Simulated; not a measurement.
Calculated with an electronic-structure code (gas phase, PBE0-D4/def2-TZVP geometries, no zero-point term in ΔE). CCSD(T)/CBS is the MP2 limit (def2-TZVPP, def2-QZVPP) plus CCSD(T) − MP2 in def2-TZVPP, frozen cores. Functionals use def2-TZVPP. Scalar relativity is left out up to krypton. One conformer a species, not always the lowest.

Consider the ligand exchange at the Si–O bond: `[SiH3]BO[SiH3]` + `O[CH2][ZnH]` → `[SiH3]O[CH2][ZnH]` + `OB[SiH3]`.

| level | ΔE (kcal/mol) |
| --- | --- |
| r2SCAN-D4 | -3.5 |
| CAM-B3LYP | -3.5 |
| CCSD/def2-SVP | -5.9 |
| MP2/def2-TZVPP | -4.3 |

(1) What does CCSD(T)/CBS give? (Estimate.)

Largest T1 diagnostic among the species: 0.014.

## Answers

(1) Computed: -3.5 kcal/mol. The listed levels differ from it by 0.0, 0.0, -2.4, -0.8 kcal/mol.

At CCSD(T), def2-SVP lies −2.5 kcal/mol from the extrapolated value and def2-TZVPP −0.5 kcal/mol. Leaving LDA and LC-ωPBE aside and taking each functional with its dispersion term where it has one, the values, not all of them listed here, spread over 0.8 kcal/mol, from ωB97M-V to BLYP-D4. LDA lies −0.7 kcal/mol from PBE without D4.

CCSD(T)/CBS has its own doubt, a few kJ/mol, so smaller differences from it don't rank the levels.

Wall times of runs on species here (7 to 11 atoms): BLYP-D4/def2-TZVPP single point (4 runs), 1.5 to 2.9 s each on 2 to 4 threads; CCSD(T)/def2-TZVPP single point (2 runs), 23 s to 9.7 min each on 2 threads. They ran on Arm Neoverse V1 or Arm Neoverse V2 (where recorded). Some hosts were shared, and the program was a development build.
